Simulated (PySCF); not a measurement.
C2H6F2OSi. Atoms are numbered in the order given.

```xyz
12

C     -2.9006    -0.3710     0.4464
O     -1.5569    -0.0191     0.6529
C     -0.6702    -0.5683    -0.2938
Si     1.0386     0.0650     0.1395
F      2.1093    -0.7105    -0.7986
F      1.1518     1.6365    -0.2271
H     -3.4987     0.1057     1.2363
H     -3.2685    -0.0225    -0.5394
H     -3.0490    -1.4686     0.4990
H     -0.6814    -1.6805    -0.2785
H     -0.9305    -0.2707    -1.3328
H      1.4171    -0.1173     1.5546
```

Coordinates come from a B3LYP-D3(BJ)/def2-SVP optimisation. This is a generated structure with no PubChem entry under its InChIKey; it may be hypothetical. Other conformers were not sampled.

Level of theory: PBE0/def2-TZVP in PySCF.

ESP charges are fitted to the potential on shells at 1.4 to 2.0 van der Waals radii. Atomic charges (e):

```csv
atom,ESP fit,IAO,Löwdin,Mulliken,meta-Löwdin
C1,-0.35,-0.20,-0.37,-0.22,___
O2,-0.17,-0.39,0.14,-0.27,-0.38
C3,-0.26,-0.39,-0.45,-0.20,___
Si4,0.71,1.52,0.13,0.77,___
F5,-0.29,-0.54,0.00,-0.32,-0.50
F6,-0.27,-0.53,0.00,-0.31,-0.50
H7,0.17,0.16,0.12,0.14,0.13
H8,0.14,0.13,0.11,0.11,0.10
H9,0.13,0.12,0.10,0.11,0.10
H10,0.13,0.14,0.13,0.11,0.11
H11,0.14,0.14,0.13,0.12,0.11
H12,-0.08,-0.16,-0.04,-0.03,___
```

Complete the blanks. (The exact figures need the calculation; the answer reports its results.)


- C1, meta-Löwdin: -0.12
- C3, meta-Löwdin: -0.28
- Si4, meta-Löwdin: 1.35
- H12, meta-Löwdin: -0.12

Computed Mayer and Wiberg (Löwdin basis) orders of the bonds:
```tsv
bond	Mayer	Wiberg
C1–O2	0.99	1.52
O2–C3	0.96	1.50
C3–Si4	0.98	1.11
Si4–F5	1.09	1.69
Si4–F6	1.11	1.71
C1–H7	0.97	0.93
C1–H8	0.97	0.93
C1–H9	0.97	0.93
C3–H10	0.93	0.87
C3–H11	0.93	0.87
Si4–H12	0.95	0.92
```
